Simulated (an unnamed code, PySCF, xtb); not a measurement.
Stretching the B1–H5 bond in C2H3B (SMILES BC#C) (multiplicity 1 held, fragments rigid). Energies count from the point at 1.189 Å.
Geometry at that point (charge 0, multiplicity 1):
| atom | x (Å) | y (Å) | z (Å) |
|---|---|---|---|
| B | -1.1934 | -0.0518 | -0.7150 |
| C | 0.0924 | 0.0040 | 0.0554 |
| C | 1.1293 | 0.0490 | 0.6766 |
| H | 2.0411 | 0.0886 | 1.2230 |
| H | -1.9546 | 0.8608 | -0.6666 |
| H | -1.4500 | -1.0086 | -1.3734 |

```csv
level,energy at R = 3.806 Å (kcal/mol),cost
GFN2-xTB,119.73,-
R-HF/3-21G,182.80,-
R-HF/6-31G*,182.02,-
U-HF/6-31G*,86.58,-
R-HF/cc-pVTZ,170.92,-
U-HF/cc-pVTZ,85.90,-
R-PBE/cc-pVTZ,125.88,×1
U-PBE/cc-pVTZ,102.83,-
R-r2SCAN/cc-pVTZ,133.88,×2
U-r2SCAN/cc-pVTZ,101.97,-
R-B3LYP/6-31G*,141.04,-
U-B3LYP/6-31G*,107.84,-
R-B3LYP/cc-pVTZ,136.51,×1
U-B3LYP/cc-pVTZ,106.60,-
R-wB97X-V/cc-pVTZ,158.29,×3
U-wB97X-V/cc-pVTZ,108.79,-
R-MP2/6-31G*,137.65,-
R-MP2/cc-pVTZ,141.66,-
U-MP2/cc-pVTZ,109.37,-
R-SCS-MP2/cc-pVTZ,137.19,-
U-SCS-MP2/cc-pVTZ,112.50,-
R-CCSD/cc-pVTZ,118.05,-
U-CCSD/cc-pVTZ,107.31,-
R-CCSD(T)/cc-pVTZ,96.36,×8
U-CCSD(T)/cc-pVTZ,107.52,-
"CASSCF(2,2)/cc-pVTZ",96.18,-
"SC-NEVPT2 on CASSCF(2,2)/cc-pVTZ",103.78,-
"FIC-NEVPT4(SD) on CASSCF(2,2)/cc-pVTZ",106.74,-
"FIC-MRCISD on CASSCF(2,2)/cc-pVTZ",105.69,-
"FIC-MRCISD+Q on CASSCF(2,2)/cc-pVTZ",107.03,-
```

The rows run from 85.90 (U-HF/cc-pVTZ) to 182.80 kcal/mol (R-HF/3-21G). In cc-pVTZ the value moves R-HF 170.92, R-MP2 141.66, R-CCSD 118.05, R-CCSD(T) 96.36, a shift of -74.56 from R-HF to R-CCSD(T). Restricted coupled cluster fails at this stretch, so neither of its values is the energy of breaking the bond: R-CCSD ends too high and the perturbative triples of R-CCSD(T) overshoot to too low a value, against 107.52 from U-CCSD(T) and 107.03 from FIC-MRCISD+Q. The 4 U-functionals in cc-pVTZ without D3 or D4 span 6.82, from U-r2SCAN to U-wB97X-V.

Restricted levels (R-, RO-) in cc, def2 and unpolarised 6-31G sets keep to the state of the molecule at rest. Unrestricted levels (U-) break spin symmetry where that is lower. Active spaces are followed from a long bond inwards. Levels need not reach the same state.

Cores are frozen in the correlated methods. Rows in 3-21G, 6-31G* carry no dispersion term and start afresh at each structure (6-31G* with six Cartesian d functions). MP2/6-31G* freezes PySCF's default core.

Doubts at one or more of the structures used: a restricted determinant that unrestricted orbitals would lower (R-HF/3-21G, R-HF/6-31G*, R-HF/cc-pVTZ, R-PBE/cc-pVTZ, R-r2SCAN/cc-pVTZ, R-B3LYP/6-31G*, R-B3LYP/cc-pVTZ, R-wB97X-V/cc-pVTZ, R-MP2/6-31G*, R-MP2/cc-pVTZ, R-SCS-MP2/cc-pVTZ, R-CCSD/cc-pVTZ, R-CCSD(T)/cc-pVTZ); a spin-contaminated determinant (U-HF/6-31G*, U-HF/cc-pVTZ, U-PBE/cc-pVTZ, U-r2SCAN/cc-pVTZ, U-B3LYP/6-31G*, U-B3LYP/cc-pVTZ, U-wB97X-V/cc-pVTZ, U-MP2/cc-pVTZ, U-SCS-MP2/cc-pVTZ, U-CCSD/cc-pVTZ, U-CCSD(T)/cc-pVTZ); other coupled-cluster roots lie near (R-CCSD/cc-pVTZ, R-CCSD(T)/cc-pVTZ); T1 above 0.05 (R-CCSD/cc-pVTZ, R-CCSD(T)/cc-pVTZ).

The values were computed with the unnamed code (Gaussian orbitals); PySCF for 3-21G rows, 6-31G* rows; xtb for the GFN methods. Values without a source in brackets are computed. The GFN methods have no spin term and hold the electronic entropy of 300 K.

Costs are rough ratios of core time to R-PBE/cc-pVTZ (about 1.8 s over the structures, on one shared machine); a dash marks a level with no comparable run of its own.

The unnamed code is an electronic-structure program.
